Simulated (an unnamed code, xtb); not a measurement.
Final energies of C3H10Ga2 (drawn as [CH3][GaH][C@@H](C)[GaH2]), multiplicity 1 in kcal/mol relative to the start "flat 2D drawing with 0.05 A of noise", each level at its own relaxed geometry (xtb for GFN2-xTB, else the unnamed code in def2-TZVP; the unnamed code runs restricted). A star marks a level that ends at another structure (bonds, symmetry or shape) than PBE0. These are local relaxations, not a global search.

The structure taken as zero, at PBE0/def2-TZVP:

```xyz
15

C     -2.5749    -0.7089    -0.0570
Ga    -1.0863     0.5300     0.3060
C      0.7380     0.1978    -0.3878
C      1.6596     1.4200    -0.3408
Ga     1.4696    -1.4212     0.4500
H     -2.2714    -1.5638    -0.6627
H     -3.3846    -0.1846    -0.5722
H     -2.9899    -1.0815     0.8841
H     -1.3228     1.8334     1.1674
H      0.5298    -0.1293    -1.4190
H      2.6279     1.2337    -0.8159
H      1.8676     1.7200     0.6893
H      1.2256     2.2925    -0.8394
H      2.6917    -1.3116     1.4374
H      0.8201    -2.8263     0.1605
```
Charge 0, spin multiplicity 1.

| start | ends at PBE0 as | GFN2-xTB | PBE | PBE0 |
|---|---|---|---|---|
| force-field geometry of the drawing | same bonds (C1); against the zero: another conformation, C–C–Ga–C torsions 12° against 164° | 1.3* | 0.1 | 0.1 |
| flat 2D drawing with 0.05 A of noise | same bonds (C1) | 0.0 | 0.0 | 0.0 |

* force-field geometry of the drawing, GFN2-xTB: same bonds (C1); against PBE0: C–Ga 2.03/2.04/2.06 against 1.96/1.97/1.98 Å; sorted bond angles differing by up to 8°; C–Ga–C–H torsions 39/81/130/159° against 5/116/127/133°.
